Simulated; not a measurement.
Values are calculated unless marked as measured or tabulated.
All-electron atom: Fm65+ in [Ar] 3d10 4s2 4p5.

Code: a radial shooting solver on a logarithmic mesh with Libxc functionals. Model: non-relativistic Kohn-Sham, LDA (Slater exchange, Perdew-Wang correlation), spin-unpolarised, spherical densities, point nucleus; relativity is left out, which matters for an element this heavy.

Energy parts (eV):
| part | energy |
|---|---|
| total | -752161.58 |
| kinetic | 752063.07 |
| electron-nucleus | -1619275.41 |
| Hartree | 123830.90 |
| exchange-correlation | -8780.14 |

Orbitals (lengths in bohr, moments of r in powers of bohr):
orbital  occ.  eigenvalue (eV)       <r^4>      <r>      <r^2>
1s          2        -123398.9   2.344e-07  0.01512  0.0003053
2s          2        -25034.43  0.00003583  0.06296   0.004639
2p          6        -24426.36  0.00002207  0.05303   0.003397
3s          2        -9210.375    0.001026   0.1528    0.02653
3p          6        -8922.055   0.0008738   0.1443    0.02400
3d         10        -8396.270   0.0005356   0.1244    0.01788
4s          2        -4649.696     0.01249   0.2918    0.09554
4p          5        -4516.925     0.01190   0.2861    0.09251
4d          0        -4284.225     0.01021   0.2715    0.08418
5s          0        -2800.782     0.08643   0.4778     0.2551

The highest occupied level is 4p at -4516.9 eV. The electron density at the nucleus is 7.241e+05 e/bohr^3.

Timing: the calculation behind this took 0.08 s on one thread (processor not recorded).
